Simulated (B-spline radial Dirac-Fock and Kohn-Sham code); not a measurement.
Method: the Dirac equation of a negative muon with reduced mass in the field of a spherical finite nucleus, with the Uehling potential to all orders; nuclear polarisation, deformation, hyperfine structure, self-energy, higher-order vacuum polarisation, relativistic recoil and electron screening are left out. Computed with a radial B-spline solver. The nuclear charge is a Fermi distribution (skin thickness 2.3 fm).

**Question.** A muonic atom of atomic mass 208.99 u emits these computed lines: 2p3/2 → 1s1/2 6230 keV, 3d5/2 → 2p3/2 2717 keV, 4f7/2 → 3d5/2 1033 keV, 5g9/2 → 4f7/2 475.1 keV. Which element is it, and what rms charge radius was used?

**Answer.** Radon (Z = 86, nuclide ²⁰⁹Rn); the high transitions hardly feel the nucleus and fix Z. The 2p → 1s line lies 11820 keV below the value for a point nucleus without QED, which for this nuclear model gives a radius near 5.57 fm (5.5743 fm was used).
